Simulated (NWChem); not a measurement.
System: C2H4O3Si; SMILES O1[SiH2]OC1C=O

Input file for NWChem:

```
start job
memory heap 200 mb stack 900 mb global 1100 mb
geometry units angstroms noautosym nocenter noautoz
  O      0.007871    -2.740032     0.000000
  C      0.394715    -1.607698     0.000000
  C     -0.526208    -0.396002     0.000000
  O     -0.218101     0.446907    -1.101575
  Si     0.211067     1.661811     0.000000
  O     -0.218101     0.446907     1.101575
  H      1.483587    -1.336519     0.000000
  H     -1.582441    -0.720094     0.000000
  H     -0.660437     2.865870     0.000000
  H      1.645772     2.050870     0.000000
end
basis spherical
  O library 6-31g*
  C library 6-31g*
  Si library 6-31g*
  H library 6-31g*
end
dft
  xc hfexch
  iterations 150
  mulliken
end
task dft energy
esp
  recalculate
  probe 0.07
  range 0.3
  factor 1.0
  spacing 0.02
end
task esp
```

All runs use the structure optimised with PBE0/def2-SVP.

Atomic charges in e: unrestrained fits to the electrostatic potential beside Mulliken populations; buried atoms are poorly determined by the fit.

Atoms are numbered as in the input.

**Question.** Give the results of this calculation. (Hartree-Fock/6-31G* (spherical d).) Quantities: ESP O1; Mulliken O1; ESP C2; Mulliken C2; ESP C3; Mulliken C3; ESP O4; Mulliken O4; ESP Si5; Mulliken Si5; relative RMS misfit of the potential (%).

**Answer.** 
```
Quantity                                  Result
----------------------------------------  ------
ESP O1                                     -0.50
Mulliken O1                                -0.48
ESP C2                                      0.47
Mulliken C2                                 0.35
ESP C3                                      0.61
Mulliken C3                                 0.45
ESP O4                                     -0.69
Mulliken O4                                -0.80
ESP Si5                                     1.17
Mulliken Si5                                1.18
relative RMS misfit of the potential (%)      19
```
